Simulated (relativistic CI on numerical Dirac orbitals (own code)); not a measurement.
**Line list: Electric-dipole lines, At XV**

Computed by Dirac-Coulomb-Breit CI, separate exchange-only KLI orbitals for each configuration, model QED (radiative potential, 1s self-energy scaled to tabulated hydrogen-like ionisation energies), unscaled Slater integrals (own radial code, finite nucleus).

Configurations in the expansion (outside the closed core [Kr] 4d10): 4f¹⁴5s²5p⁶5d³, 4f¹⁴5s²5p⁶5d²5f, 4f¹⁴5s²5p⁵5d⁴, 4f¹⁴5s²5p⁶5d²6s, 4f¹⁴5s²5p⁶5d²6p, 4f¹⁴5s²5p⁶5d²5g, 4f¹⁴5s5p⁶5d⁴, 4f¹⁴5s²5p⁵5d³5f, 4f¹⁴5s²5p⁶5d5f6s, 4f¹⁴5s²5p⁶5d6s6p, 4f¹⁴5s²5p⁶5d²6d, 4f¹⁴5s²5p⁵5d³5g, 4f¹⁴5s²5p⁶5d²7s, 4f¹⁴5s5p⁶5d³5f, 4f¹⁴5s²5p⁵5d³6s, 4f¹⁴5s²5p⁶5d²7p, 4f¹⁴5s²5p⁶5d²6f, 4f¹⁴5s²5p⁶5d5f5g, 4f¹⁴5s²5p⁶5d²7d, 4f¹⁴5s²5p⁶5d5g6p, 4f¹³5s²5p⁶5d⁴, 4f¹⁴5s²5p⁶5d²8s, 4f¹⁴5s²5p⁶5d²8p, 4f¹⁴5s²5p⁶5d5f², 4f¹⁴5s²5p⁶5f³, 4f¹⁴5s²5p⁶5f²6s, 4f¹⁴5s²5p⁶5f²6p, 4f¹⁴5s²5p⁶5f²5g, 4f¹⁴5s²5p⁶5d6s², 4f¹⁴5s²5p⁶5f6s², 4f¹⁴5s²5p⁶6s²6p, 4f¹⁴5s²5p⁶5g6s², 4f¹⁴5s²5p⁶5d5f6p, 4f¹⁴5s²5p⁶5f6s6p, 4f¹⁴5s²5p⁶5f6p², 4f¹⁴5s²5p⁶5f5g6p, 4f¹⁴5s²5p⁶5d6p², 4f¹⁴5s²5p⁶6s6p², 4f¹⁴5s²5p⁶6p³, 4f¹⁴5s²5p⁶5g6p², 4f¹⁴5s²5p⁶5d5g², 4f¹⁴5s²5p⁶5f5g², 4f¹⁴5s²5p⁶5g²6s, 4f¹⁴5s²5p⁶5g²6p, 4f¹⁴5s²5p⁶5g³, 4f¹⁴5p⁶5d⁵, 4f¹⁴5p⁵5d⁶, 4f¹⁴5s²5p⁶5d5g6s, 4f¹⁴5s²5p⁶5f5g6s, 4f¹⁴5s²5p⁶5g6s6p, 4f¹⁴5s5p⁶5d²6s², 4f¹⁴5s5p⁶5d5f6s², 4f¹⁴5s5p⁶5d6s²6p, 4f¹⁴5s5p⁶5d5g6s². Double excitations out of closed p, d and f shells are left out; levels of such configurations are missing from the list, as are those of other unlisted configurations, and high levels can miss mixing partners. These lack a partner that the ground configuration has and come out too high: 4f¹⁴5s²5p⁵5d³5f, 4f¹⁴5s²5p⁶5d²6d, 4f¹⁴5s²5p⁵5d³5g, 4f¹⁴5s²5p⁶5d²7s, 4f¹⁴5s5p⁶5d³5f.

```
λ vac (nm)                      Lower                          Upper   A (s⁻¹)        gf  Branching (%)
    9.7984    4f¹⁴5s²5p⁶5d³ ²G9/2 [5]     4f¹⁴5s²5p⁵5d⁴ ⁴D°7/2 [321]  6.50e+11  7.48e+00           52.3
    9.8843    4f¹⁴5s²5p⁶5d³ ⁴F9/2 [9]     4f¹⁴5s²5p⁵5d⁴ ⁴D°7/2 [335]  7.48e+11  8.76e+00           48.6
    9.9866  4f¹⁴5s²5p⁶5d³ ²H11/2 [12]     4f¹⁴5s²5p⁵5d⁴ ²G°9/2 [339]  9.08e+11  1.36e+01           65.8
    10.017  4f¹⁴5s²5p⁶5d³ ²H11/2 [12]    4f¹⁴5s²5p⁵5d⁴ ²H°11/2 [336]  1.11e+12  2.01e+01           71.5
    10.063   4f¹⁴5s²5p⁶5d³ ²G9/2 [16]     4f¹⁴5s²5p⁵5d⁴ ²F°7/2 [368]  1.07e+12  1.29e+01           85.4
    10.140   4f¹⁴5s²5p⁶5d³ ²G9/2 [16]     4f¹⁴5s²5p⁵5d⁴ ²G°9/2 [356]  1.16e+12  1.80e+01           95.9
    10.185   4f¹⁴5s²5p⁶5d³ ²G9/2 [16]    4f¹⁴5s²5p⁵5d⁴ ²H°11/2 [350]  1.09e+12  2.04e+01           83.8
    10.354    4f¹⁴5s²5p⁶5d³ ²G9/2 [5]     4f¹⁴5s²5p⁵5d⁴ ²G°9/2 [293]  5.68e+11  9.13e+00           81.8
    10.810    4f¹⁴5s²5p⁶5d³ ⁴F9/2 [9]    4f¹⁴5s²5p⁵5d⁴ ⁴I°11/2 [285]  6.22e+11  1.31e+01           77.0
    10.913  4f¹⁴5s²5p⁶5d³ ²H11/2 [12]    4f¹⁴5s²5p⁵5d⁴ ²I°13/2 [292]  6.83e+11  1.71e+01          100.0
    11.460    4f¹⁴5s²5p⁶5d³ ⁴F7/2 [4]   4f¹⁴5s²5p⁶5d²5f ²H°9/2 [267]  4.71e+11  9.27e+00           41.5
    11.476    4f¹⁴5s²5p⁶5d³ ⁴F5/2 [2]   4f¹⁴5s²5p⁶5d²5f ²D°5/2 [252]  4.62e+11  5.48e+00           50.6
    11.503    4f¹⁴5s²5p⁶5d³ ⁴F3/2 [1]   4f¹⁴5s²5p⁶5d²5f ⁴G°5/2 [230]  1.32e+12  1.57e+01           93.6
    11.515    4f¹⁴5s²5p⁶5d³ ⁴F5/2 [2]   4f¹⁴5s²5p⁶5d²5f ⁴G°5/2 [248]  4.57e+11  5.45e+00           43.9
    11.561    4f¹⁴5s²5p⁶5d³ ²G9/2 [5]  4f¹⁴5s²5p⁶5d²5f ²I°11/2 [262]  4.40e+11  1.06e+01           48.1
    11.639    4f¹⁴5s²5p⁶5d³ ⁴F7/2 [4]   4f¹⁴5s²5p⁶5d²5f ²H°9/2 [254]  3.65e+11  7.41e+00           47.9
    11.669    4f¹⁴5s²5p⁶5d³ ²G9/2 [5]  4f¹⁴5s²5p⁶5d²5f ²H°11/2 [255]  7.02e+11  1.72e+01           75.6
    11.681    4f¹⁴5s²5p⁶5d³ ⁴F3/2 [1]   4f¹⁴5s²5p⁶5d²5f ⁴F°3/2 [221]  7.21e+11  5.90e+00           85.1
    11.907    4f¹⁴5s²5p⁶5d³ ²G7/2 [8]   4f¹⁴5s²5p⁶5d²5f ²H°9/2 [267]  4.05e+11  8.61e+00           35.8
    12.255  4f¹⁴5s²5p⁶5d³ ²H11/2 [12]  4f¹⁴5s²5p⁶5d²5f ²I°13/2 [263]  6.40e+11  2.02e+01          100.0
```

Terms are leading LS components. Brackets give the number of a level in order of energy, since labels repeat. The list gives strong lines, with weight on those to low levels, without lines whose two gauges differ by over a factor of 2.5, among the lowest 400 of 6532 levels, so that lines to higher ones, which can be the strongest, are missing. Levels whose partners in the same complex of configurations lie outside the list can be far off, and so can their lines. Rates are taken at the computed energies, electric ones in the length gauge.

At this charge energies of transitions that change n are usually good to better than 1 %, and those within a shell (Δn = 0) to a few per cent. Terms inside the open d or f shell come out 10 to 20 % too wide with unscaled integrals. Levels and lines within the n = 5 or 6 shells can be off by up to 10 % or somewhat more, and those that change n by about 2 %, since core polarisation is missing.

LS names give the leading component of a level, which can be under half, so a name can repeat, a term be missing and a line seem to break the LS rules.

The calculation behind this took 22 s on one thread of Intel Xeon Platinum 8259CL (Skylake/Cascade Lake). The host was shared with other jobs, which can slow a run.
